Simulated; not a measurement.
Species: the lawrencium ion Lr+. Configuration: [Rn] 5f14 7s2 (the NIST ground configuration).

All-electron calculation, scalar-relativistic Kohn-Sham, PBE, spin-polarised, spherical densities, finite nucleus; Fermi nuclear charge, rms radius 5.95 fm (estimated from 0.836 A^(1/3) + 0.57 fm). Program: a radial shooting solver on a logarithmic mesh with Libxc functionals.

Energy parts (hartree):
| part | energy |
|---|---|
| total | -37491.8372 |
| kinetic | 46604.2341 |
| electron-nucleus | -97202.5518 |
| Hartree | 13688.2693 |
| exchange-correlation | -581.7887 |

Orbitals (lengths in bohr, moments of r in powers of bohr):
orbital  occ.  eigenvalue (hartree)      <r>   <1/r>
1s          2             -5650.420  0.01143   153.0
2s          2             -1105.849  0.04790   36.15
2p          6             -876.0285  0.04633   27.99
3s          2             -289.1111   0.1241   13.14
3p          6             -226.8835   0.1312   10.90
3d         10             -182.1111   0.1201   9.952
4s          2             -78.49691   0.2658   5.761
4p          6             -58.27265   0.2917   4.888
4d         10             -41.20595   0.3012   4.402
4f         14             -24.28440   0.2897   4.060
5s          2             -18.57558   0.5354   2.685
5p          6             -12.03184   0.6104   2.259
5d         10              -6.10371   0.7020   1.903
5f         14              -0.72676   0.9891   1.347
6s          2              -2.89079    1.173   1.137
6p          6              -1.38836    1.502  0.8610
7s          2              -0.42046    3.182  0.3922

The highest occupied level is 7s at -11.441 eV. The density falls to 0.001 e/bohr^3 at r = 4.56 bohr. For comparison, the ionisation energy in NIST's Atomic Spectra Database is 14.54 eV (theoretical). In exact Kohn-Sham theory the highest level is minus the ionisation energy, but local and semilocal functionals leave it too shallow, through self-interaction and a potential that decays too fast; potentials with the right tail come closer. The electron density at the nucleus is 1.782e+07 e/bohr^3 (large components only). Summed over all electrons, <r^2> = 70.01 bohr^2, which gives a Langevin (diamagnetic) susceptibility term of -55.4 x 10^-6 cm^3/mol.

Beside tabulated values, note that scalar-relativistic runs lack spin-orbit coupling.

Timing: the run behind this needed 0.39 s of wall time on one thread (processor not recorded).
